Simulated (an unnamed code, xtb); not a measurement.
## Ranking isomers of C6H3ClN2

4 gas-phase structures of C6H3ClN2, from a drawn sample of its isomers (lower ones may exist). Each was relaxed with GFN2-xTB:

A. `N#Cc1ccnc(Cl)c1`, a singlet
B. `N#Cc1cncc(Cl)c1`, a singlet
C. `C#Cc1cnncc1Cl`, a singlet
D. `C#Cc1ncc(Cl)cn1`, a singlet

Task: Estimate their order in r2SCAN-D4/def2-SVP energy at these geometries, lowest first.

Result: Calculated order at r2SCAN-D4/def2-SVP: A (0.0), B (2.0), D (39.5), C (60.6) kcal/mol.

Energies above the lowest of each column, in kcal/mol; the last columns are at PBE0-D3(BJ)/def2-SVP geometries and were run for some of them only (a dash: not run or not comparable):

```csv
structure,GFN2-xTB,HF/STO-3G,r2SCAN-D4/def2-SVP,PBE0-D3(BJ)/def2-SVP,CCSD(T)/def2-SVP + ΔMP2/def2-TZVPP
A,0.0,0.0,0.0,0.0,0.0
B,0.5,0.9,2.0,1.7,1.4
D,18.8,49.9,39.5,39.6,40.3
C,35.1,66.4,60.6,–,–
```

Every level run on A puts it lowest or level with the lowest. Frequencies (GFN2-xTB) were run for A, B, D alone. ΔMP2 is the change of the MP2 energy from the smaller to the larger basis.

Over these structures GFN2-xTB departs from r2SCAN-D4/def2-SVP by 11.2 kcal/mol on average once a common shift is removed. The r2SCAN-D4/def2-SVP energy: about 2 s on a shared host (unnamed code, xtb 6.7.1).

Hardware for the timed runs behind this: 4 threads of Arm Neoverse V1. The machines were shared, and the unnamed code was a development build.
